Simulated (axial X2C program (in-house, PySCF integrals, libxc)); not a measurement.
FrN⁺: from Re and ωe to a spectrum

A bond curve at the CCSD(T) level, with spin–orbit coupling, was computed with an in-house all-electron X2C program for linear molecules (integrals from PySCF) (basis Fr dyall-cv3z [16s18p12d6f1g], N dyall-av3z [7s7p3d2f] (cores contracted in-house)) for the state Ω = 3/2 (⟨Sz⟩ = 1.50, ⟨Lz⟩ = 0.00 at HF). Its fit gives Re = 3.6087 Å, ωe = 64.4 cm⁻¹, ωexe = 2.91 cm⁻¹ and αe = 3.980e-03 cm⁻¹; the masses are 223.0197 and 14.0031 u. Two-component means X2C with spin–orbit coupling and atomic mean-field Coulomb and Gaunt terms.

Correlated methods: 13 electrons correlated (number of frozen shells: Fr 5 s, 4 p, 3 d, 1 f; N 1 s), 297 virtual spin orbitals or spinors in MP2, 90 natural virtuals in coupled cluster.

(1) Find the reduced mass, Be and the force constant.

(2) Estimate the centrifugal constant by the Kratzer relation.

(3) Where do the fundamental and the first overtone lie?

(4) A Morse curve ties αe to the other constants (Pekeris). How well does that hold?

The state is one determinant whose occupation by symmetry is held fixed; it was picked as the lowest of a PBE0 search that is not exhaustive. CCSD and (T) use frozen natural virtuals with an MP2 correction for the truncation; (T) itself is uncorrected, so its De runs slightly low. With several unpaired electrons one determinant need not be a pure state. This is the top spin component of a Σ state; components of lower Ω are not single determinants and can lie lower. The bond is weak, and without diffuse functions and with truncated virtuals even CCSD(T) can be tens of per cent off in De.

Answers

(1) From the CCSD(T) values: μ = 13.1758 u. Be = 16.8576/(μ Re²) = 0.09825 cm⁻¹. k = 5.8918×10⁻⁷ μ ωe² = 0.0322 mdyn/Å.

(2) D = 4Be³/ωe² = 9.15e-07 cm⁻¹.

(3) ν(1←0) = ωe − 2ωexe = 58.6 cm⁻¹; ν(2←0) = 2ωe − 6ωexe = 111.3 cm⁻¹.

(4) αe(Morse) = 6Be²/ωe × (√(ωexe/Be) − 1) = 3.995e-03 cm⁻¹; the CCSD(T) curve gives 3.980e-03 cm⁻¹, a ratio of 1.00.

Timing: the run behind this (2 atoms in its input) needed 40 s of wall time on one thread of Arm Neoverse V1. The host was shared with other jobs, which can slow a run.
